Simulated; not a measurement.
Problem. These are the eigenvalues of the occupied orbitals of an atom or ion with whole-number occupations (hartree). Method: scalar-relativistic Kohn-Sham, r2SCAN, spin-polarised, spherical densities, finite nucleus; meta-GGA in the generalised Kohn-Sham scheme; Fermi nuclear charge, rms radius of each element as measured or else 0.836 A^(1/3) + 0.57 fm; computed with a radial shooting solver on a logarithmic mesh with Libxc functionals.

orbital  eigenvalue
1s        -3727.612
2s        -683.3393
2p        -577.7773
3s        -169.2027
3p        -139.3336
3d        -111.0623
4s        -41.37747
4p        -31.56242
4d        -20.85846
4f         -9.26013
5s         -8.47807
5p         -5.58412
5d         -2.35754
6s         -1.26674
6p         -0.65472

Which element is it, and in what charge state? The configuration may be excited. Open shells, if any, are filled with parallel spins first.

Solution. Z = 87, francium, charge +1: Fr+ in [Rn]. The list shows which subshells hold electrons but not how many an open one holds; the 1s level, -3727.6 hartree, gives Z - s = 86.3 by -(Z - s)^2/2, which with screening and relativity narrows Z to a few neighbours, and the depths of the outer levels then fix element, charge and occupations together.

Time and hardware: the calculation behind this took 0.27 s of wall time on one thread (processor not recorded).
